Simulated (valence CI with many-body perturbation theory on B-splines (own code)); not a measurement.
Values are calculated unless marked as measured or tabulated.
# A CI+MBPT run for Ts LV

Method: valence CI with perturbative core correlation (CI+MBPT): three valence electrons over a frozen Dirac-Fock core [Kr] 4d10 4f14, radial functions for each j: 5 s, 5 p, 4 d, 2 f, with the one-electron correlation potential Σ1 (screened to all orders), the two-electron term Σ2, the three-electron term Σ3, Breit, model QED; selected single and double excitations, second order for the rest, scaled by the run's own slope (own B-spline code, finite nucleus).

Command, and the settings that its task file holds:

```sh
python run_cv.py task.json out
```

```
atom Ts  Z=117  mass_number=294  rms_radius_fm=6.1289
core [Kr] 4d10 4f14
valence 5s2 5p1
avg = 1
basis = S
breit = 1
cap = 20000
capref = 1200
cscale = 1
de = 0.0
dress = 0
eps = 2e-08
extrap = 1
h = 0.27
hh = 1
l2 = 3
lcore = 6
maxit = 60
n2 = 5
natural = 1
nlev = 30
nno = [2, 2, 2, 1, 0]
nroot = 26
nsp = [3, 3, 2, 1, 0]
pt2 = 1
qed = 1
rpa = 1
s1 = 1
s2 = 1
s3 = 1
screen = 1
tol = 2e-05
whole = 1
```

It took 53 s on 1 thread of Arm Neoverse V2 (shared host).

Log. The first blocks belong to the next ion, which gives the ionisation energy. Fields: 2J, parity (1 odd), roots, reference size, generating configurations, candidates as configurations/state functions, variational space P, stored matrix elements, Davidson steps; e2 is the range of second-order energies in hartree. The first line gives the box (bohr), its intervals, the orbitals and the steps of their self-consistent field. Window is the range of levels sought, series limit the energy at which the first omitted orbital would enter, core excitation an estimate of the first excitation out of the core, left out the lowest levels not solved, and shifts from estimates the range by which levels moved from their first estimate, all in cm⁻¹.

```
rmax 2.7 intervals 56 orbitals 27 references ['5s2 5p', '5s2 5d', '5s 5p2', '5s2 5f', '5s 5p 5d'] scf 2 t 1.1
2J=0 par=0 roots 2 ref 15 generators 2 cand 56/56 P 71/71 nnz 0 it 0
   second order: generators 4 cand 0/0 e2 -0.00000 -0.00000
reference levels 483, estimated 8, window 3456171 1/cm; series limit 12173383, core excitation 4320214
2J=1 par=1 roots 1 ref 37 generators 1 cand 71/76 P 199/281 nnz 0 it 0
2J=1 par=1 roots 1 ref 37 generators 2 cand 211/302 P 225/317 nnz 0 it 0
   second order: generators 4 cand 319/469 e2 -0.00000 -0.00000
2J=1 par=0 roots 2 ref 46 generators 2 cand 67/85 P 370/538 nnz 0 it 0
2J=1 par=0 roots 2 ref 46 generators 5 cand 301/437 P 417/592 nnz 0 it 0
   second order: generators 8 cand 254/383 e2 -0.00000 -0.00000
2J=3 par=1 roots 1 ref 57 generators 2 cand 279/495 P 252/466 nnz 0 it 0
2J=3 par=1 roots 1 ref 57 generators 5 cand 516/1096 P 326/601 nnz 0 it 0
   second order: generators 6 cand 442/961 e2 -0.00000 -0.00000
left out: unestimated 5048509, estimated 3899170, shifts from estimates -1 to 1
operators 4.3
```

The Davidson iterations converged.

No measured spectrum was set against this ion. As an estimate, large intervals hold to a few tenths of a per cent, small ones and those within an open d or f shell to about a per cent. The list stops below the first excitations out of the core. The start configuration was taken from a lighter ion of the sequence.

* Valence energy: -327.0874 hartree
* Ionisation energy: 2830.4 eV
* Reference configurations for the orbitals: 5s2 5p, 5s2 5d, 5s 5p2, 5s2 5f, 5s 5p 5d
* Radial orbitals: 27
* Box radius: 2.715 bohr
* Largest variational space: 601
* Lowest levels: (5s^2 5p1/2) J=1/2 0.00, (5s 5p1/2^2) J=1/2 124.17, (5s^2 5p3/2) J=3/2 372.97 eV

Levels are named by their leading jj configuration (3d3/2^4 stands for four electrons in 3d with j = 3/2), which in mixed levels can hold well under half, so a name can repeat and another be missing.
